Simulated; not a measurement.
Reactions of C2H7BO (`CCBO`).

Isolated molecules relaxed with PBE0-D4/def2-TZVP; ΔE leaves out vibrations. CBS: MP2 limit from def2 TZ/QZ plus the TZ coupled-cluster correction, frozen cores. This one scheme is used for every species. DFT in def2-TZVPP. B3LYP here is the variant with VWN-RPA as its local correlation; programs differ in this. Elements past krypton have def2 core potentials. For Br, Sn outer-core shells are correlated without core-valence functions, which leaves a few kJ/mol of doubt a bond. Scalar relativity is left out up to krypton. One conformer a species, not always the lowest.

| reaction | CCSD/CBS(def2) (eV) | ωB97M-V (eV) | B3LYP-D4 (eV) | CCSD(T)/CBS(def2) (eV) |
| --- | --- | --- | --- | --- |
| `CCBO` + NH₃ → `NCBO` + CH₄ | 0.19 | 0.13 | 0.11 | 0.17 |
| `CCBO` + `OC(F)(F)F` → `CCOC(F)(F)F` + `BO` | 0.70 | 0.69 | 0.65 | 0.70 |
| `CCBO` + `C=C=[C](F)[SnH3]` → `CC[BH][SnH3]` + `C=C=C(O)F` | 2.03 | 2.01 | 2.01 | 2.04 |
| `CCBO` + `N#CO` → `N#COBO` + ethane | -1.36 | -1.34 | -1.39 | -1.34 |
| `CCBO` + H₂S → `CCBS` + H₂O | 0.46 | 0.51 | 0.50 | 0.43 |
| `CCBO` + `O=CO` → `CCBC(=O)O` + H₂O | 1.33 | 1.37 | 1.35 | 1.31 |
| `CCBO` + H–F → `OBF` + ethane | -1.60 | -1.64 | -1.68 | -1.57 |
| `CCBO` + `Brc1ccco1` → `CCB(O)Br` + furan | -1.60 | -1.57 | -1.52 | -1.59 |
| `CCBO` + silanol → `CCBO[SiH3]` + H₂O | -0.03 | 0.02 | -0.01 | -0.03 |
| `CCBO` + ethanol → `CCOBO` + ethane | -1.50 | -1.51 | -1.56 | -1.50 |

Largest T1 diagnostic: 0.016, for `O=CO`.

Wall times of runs on species here (2 to 14 atoms): PBE0-D4/def2-TZVPP single point (27 runs), 0.15 to 6 s each on 2 to 4 threads, plus one NVIDIA H100 GPU for one of the runs; PBE0-D4/def2-TZVP vibrational analysis (22 runs), 0.8 s to 4.6 min each on 2 to 4 threads, plus one NVIDIA H100 GPU for one of the runs. They ran on various AMD EPYC and Arm Neoverse processors (where recorded). Some hosts and some GPUs were shared, and the program was a development build.
